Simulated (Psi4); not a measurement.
CHO (SMILES [CH]=O), doublet (typed; the unrestricted solution is spin-contaminated), at a GFN2-xTB geometry.

Input for Psi4:
```
memory 2 GB

molecule mol {
0 2
C    -0.480854    0.337057    0.028066
O     0.546855   -0.240731   -0.022264
H    -1.489715   -0.096492    0.009715
}

set {
  basis sto-3g
  reference uhf
  freeze_core true
}

energy('ccsd')
print_variables()
```

Problem. Estimate the coupled-cluster correlation energy (without the perturbative part) that CCSD/STO-3G (Psi4 1.11) returns for this input.

Solution. -0.1297 Eh

Problem. Give the MP2/STO-3G correlation energy that the same run prints on its way to CCSD.

Solution. -0.0968 Eh

These values belong to the state on which the SCF converged, which isn't shown to be the lowest.
